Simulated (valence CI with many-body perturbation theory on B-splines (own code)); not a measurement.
# Ts⁴⁺: input, log and results

Computed by configuration interaction combined with many-body perturbation theory (CI+MBPT): three valence electrons over a frozen Dirac-Fock core [Rn] 5f14 6d10, a basis of 5 s, 5 p, 4 d, 2 f functions for each j, with the one-electron correlation potential Σ1 (screened to all orders), the two-electron term Σ2, the three-electron term Σ3, Breit, model QED; selected single and double excitations, second order for the rest, scaled by the run's own slope (own B-spline code, finite nucleus).

Command, and the settings that its task file holds:

```sh
python run_cv.py task.json out
```

```
atom Ts  Z=117  mass_number=294  rms_radius_fm=6.1289
core [Rn] 5f14 6d10
valence 7s2 7p1
avg = 1
basis = S
breit = 1
cap = 20000
capref = 1200
cscale = 1
de = 0.0
dress = 0
eps = 2e-08
extrap = 1
h = 0.27
hh = 1
l2 = 3
lcore = 6
maxit = 60
n2 = 5
natural = 1
nlev = 30
nno = [2, 2, 2, 1, 0]
nroot = 26
nsp = [3, 3, 2, 1, 0]
pt2 = 1
qed = 1
rpa = 1
s1 = 1
s2 = 1
s3 = 1
screen = 1
tol = 2e-05
whole = 1
```

It took 86 s on 1 thread of Arm Neoverse V1, with other jobs on the host.

Log. The first blocks belong to the next ion, which gives the ionisation energy. Fields: 2J, parity (1 odd), roots, reference size, generating configurations, candidates as configurations/state functions, variational space P, stored matrix elements, Davidson steps; e2 is the range of second-order energies in hartree. The first line gives the box (bohr), its intervals, the orbitals and the steps of their self-consistent field. Window is the range of levels sought, series limit the energy at which the first omitted orbital would enter, core excitation an estimate of the first excitation out of the core, left out the lowest levels not solved, and shifts from estimates the range by which levels moved from their first estimate, all in cm⁻¹.

```
rmax 15.8 intervals 62 orbitals 27 references ['7s2 7p', '7s2 7d'] scf 6 t 1.5
2J=0 par=0 roots 2 ref 15 generators 5 cand 56/56 P 71/71 nnz 0 it 0
   second order: generators 22 cand 0/0 e2 -0.00000 -0.00000
reference levels 99, estimated 3, window 108040 1/cm; series limit 303968, core excitation 155233
2J=1 par=1 roots 1 ref 11 generators 2 cand 221/301 P 223/321 nnz 0 it 0
2J=1 par=1 roots 1 ref 11 generators 5 cand 531/767 P 335/501 nnz 0 it 0
   second order: generators 23 cand 1095/1552 e2 -0.00001 -0.00001
2J=3 par=1 roots 1 ref 16 generators 2 cand 260/465 P 297/539 nnz 0 it 0
2J=3 par=1 roots 1 ref 16 generators 9 cand 791/1597 P 459/890 nnz 0 it 0
   second order: generators 29 cand 1223/2459 e2 -0.00001 -0.00001
2J=1 par=0 roots 1 ref 12 generators 3 cand 192/277 P 285/402 nnz 0 it 0
2J=1 par=0 roots 1 ref 12 generators 10 cand 692/1031 P 409/586 nnz 0 it 0
   second order: generators 23 cand 963/1381 e2 -0.00001 -0.00001
left out: unestimated 187445, estimated none, shifts from estimates 0 to 7
operators 12.7
```

The Davidson iterations converged.

No measured levels were compared; by estimate levels hold to about 250 cm⁻¹ or 0.2 % of their energy and the worst to 1 %, as in measured heavy ions of charge 2 to 7. The start configuration was taken from a lighter ion of the sequence.

```
Valence energy                            : -8.150304 hartree
Ionisation energy                         : 53.112 eV
Reference configurations for the orbitals : 7s2 7p, 7s2 7d
Radial orbitals                           : 27
Box radius                                : 15.75 bohr
Largest variational space                 : 890
Lowest levels                             : (7s^2 7p1/2) J=1/2 0.000, (7s^2 7p3/2) J=3/2 11.806, (7s 7p1/2^2) J=1/2 13.396 eV
```

Levels are named by their leading jj configuration (3d3/2^4 stands for four electrons in 3d with j = 3/2), which in mixed levels can hold well under half, so a name can repeat and another be missing.
